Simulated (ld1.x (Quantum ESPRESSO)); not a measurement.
## Logarithmic derivatives: protactinium, TM

ld1.x (Quantum ESPRESSO) 7.5 input, shortened:

```
&input
   title='Pa', zed=91., rel=2, dft='PBESOL', iswitch=3,
   config='[Rn] 5f2 6d0 7s0 7p0', rel_dist='average'
 /
 &inputp
   pseudotype=2, tm=.true., lloc=0,
   nlcc=.true., rcore=1.40
 /
4
6P  2  1   6.00   0.00  2.75  2.75  0.0
6D  3  2   0.00   0.00  3.75  3.75  0.0
5F  4  3   2.00   0.00  1.80  1.80  0.0
6S  1  0   2.00   0.00  2.04  2.04  0.0
 &test
   configts(1)='5f2 6s2 6p6 6d0 7s0 7p0'
 /
```

Open shells are filled in proportion to 2j + 1 (rel_dist='average').

The phase is arctan(r·u′/u) with u = r·R(r), unwrapped; energies in Ry, scanned from -7 to 5 Ry. A pole is an energy at which the radial function vanishes at the test radius. The pseudo phase is shifted by a multiple of π to meet the all-electron one at the reference energy, and phase errors are pseudo minus all-electron; the curves can meet again beyond the range given. Levels narrower than the energy grid can be missing from the lists of poles. n/a: not evaluated, since a narrow level or a reset projector energy made the automatic matching unsafe.

```csv
channel,radius (bohr),reference energy (Ry),"poles, all-electron","poles, pseudo",unbroken range about the reference energy with phases within 0.05 rad,phase error 1 Ry above the reference energy (rad)
s,4.04,-4.97,"-0.94, 3.09","-1.14, 2.02",n/a,n/a
p1/2,4.04,-3.72,"-3.70, -0.28, 3.91","-3.70, -0.34, 4.00",below -1.5,-0.000
p3/2,4.04,-3.09,"-3.06, 0.17, 4.60","-3.06, -0.02, 3.57",below -1.4,-0.002
d3/2,4.04,-1.64,"-1.46, 1.57","-1.46, 1.39",below -0.3,-0.010
d5/2,4.04,-1.58,"-1.38, 1.70","-1.38, 1.46",below -0.3,-0.012
f5/2,4.04,-1.80,"-1.78, 0.55, 4.04","-1.78, 0.54, 4.12",the whole range,-0.004
f7/2,4.04,-1.75,"-1.73, 0.58, 4.09","-1.73, 0.57, 4.16",the whole range,-0.005
```

A Bessel basis up to 400 Ry misses an occupied level by 0.84 Ry, so cutoffs and ghosts were not judged.

Phases in the p1/2 channel:

| E (Ry) | all-electron | pseudo |
| --- | --- | --- |
| -7.00 | 1.464 | 1.464 |
| -6.74 | 1.461 | 1.461 |
| -6.48 | 1.458 | 1.458 |
| -6.22 | 1.455 | 1.455 |
| -5.96 | 1.451 | 1.451 |
| -5.70 | 1.447 | 1.447 |
| -5.44 | 1.443 | 1.443 |
| -5.18 | 1.438 | 1.438 |
| -4.92 | 1.433 | 1.433 |
| -4.66 | 1.426 | 1.426 |
| -4.40 | 1.419 | 1.418 |
| -4.14 | 1.408 | 1.408 |
| -3.88 | 1.387 | 1.387 |
| -3.62 | -1.715 | -1.715 |
| -3.36 | -1.749 | -1.749 |
| -3.10 | -1.769 | -1.769 |
| -2.84 | -1.791 | -1.791 |
| -2.58 | -1.820 | -1.821 |
| -2.32 | -1.862 | -1.863 |
| -2.06 | -1.930 | -1.933 |
| -1.80 | -2.065 | -2.073 |
| -1.54 | -2.436 | -2.475 |
| -1.28 | -3.607 | -3.704 |
| -1.02 | -4.340 | -4.375 |
| -0.76 | -4.559 | -4.577 |
| -0.50 | -4.659 | -4.672 |
| -0.24 | -4.721 | -4.733 |
| 0.02 | -4.770 | -4.781 |
| 0.28 | -4.815 | -4.827 |
| 0.54 | -4.865 | -4.881 |
| 0.80 | -4.932 | -4.956 |
| 1.06 | -5.045 | -5.089 |
| 1.32 | -5.303 | -5.418 |
| 1.58 | -6.171 | -6.454 |
| 1.84 | -7.214 | -7.297 |
| 2.10 | -7.530 | -7.553 |
| 2.36 | -7.654 | -7.662 |
| 2.62 | -7.721 | -7.723 |
| 2.88 | -7.763 | -7.763 |
| 3.14 | -7.794 | -7.792 |
| 3.40 | -7.817 | -7.814 |
| 3.66 | -7.837 | -7.833 |
| 3.92 | -7.855 | -7.849 |
| 4.18 | -7.871 | -7.864 |
| 4.44 | -7.888 | -7.879 |
| 4.70 | -7.905 | -7.893 |
| 4.96 | -7.924 | -7.908 |

Run time: the calculation behind this took 10 s (wall time) on one thread (processor not recorded).
